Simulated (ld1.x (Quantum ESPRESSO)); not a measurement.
**Cutoff test, sulfur (S), PAW**

| Item | Value |
| --- | --- |
| Element | S (Z = 16) |
| Generator | ld1.x (Quantum ESPRESSO) 7.5 |
| Type | PAW |
| Functional | PBEsol |
| Relativity | non-relativistic |
| Frozen core | [He] |
| Valence charge | 14 |
| Reference configuration | 2s2 2p6 3s2 3p4 |
| Partial waves | 2s (bound): rcut 0.75, rcutus 0.85 bohr; 3s (bound): rcut 0.75, rcutus 0.85 bohr; 2p (bound): rcut 0.75, rcutus 0.90 bohr; 3p (bound): rcut 0.75, rcutus 0.90 bohr |
| Local potential | all-electron potential smoothed inside 0.85 bohr (lloc = -2) |
| Core correction | a·sin(br)/r model core inside 0.40 bohr |
| Augmentation charge | BESSEL, radius 0.55 bohr |

The pseudo-atom Hamiltonian at the reference potential is diagonalised in spherical Bessel functions j_l(qr) that vanish at 20 bohr, with q² up to the cutoff. All-electron valence levels (Ry): 2s -15.4322, 3s -1.2554, 2p -11.4881, 3p -0.5138.

Problem. How do the lowest levels (Ry) of each channel move with the cutoff, and are there ghosts?

Solution.

| cutoff (Ry) | s #1 | s #2 | s #3 | p #1 | p #2 | p #3 | Σ f·Δε (mRy) |
| --- | --- | --- | --- | --- | --- | --- | --- |
| 8 | -10.1499 | -0.4363 | 0.0159 | -3.4914 | -0.0063 | 0.0739 | 62215.8 |
| 25 | -14.5631 | -0.9248 | -0.0062 | -9.8825 | -0.1806 | 0.0445 | 13368.7 |
| 50 | -15.3724 | -1.1064 | -0.0141 | -11.3035 | -0.2764 | 0.0398 | 2477.8 |
| 100 | -15.4313 | -1.2289 | -0.0199 | -11.4863 | -0.3625 | 0.0367 | 673.6 |
| 180 | -15.4324 | -1.2552 | -0.0212 | -11.4881 | -0.5105 | 0.0325 | 16.0 |
| 400 | -15.4325 | -1.2558 | -0.0212 | -11.4883 | -0.5140 | 0.0324 | 0.0 |

Result: no extra level below or beside the all-electron valence levels (s, p tested); 10 mRy is reached at 230 Ry and 1 mRy at over 300 Ry.

Test run stopped at test 4 of 7 (negative rho), 3 before it not solved.

Run time: the calculation behind this took 2.1 s on one thread (processor not recorded).
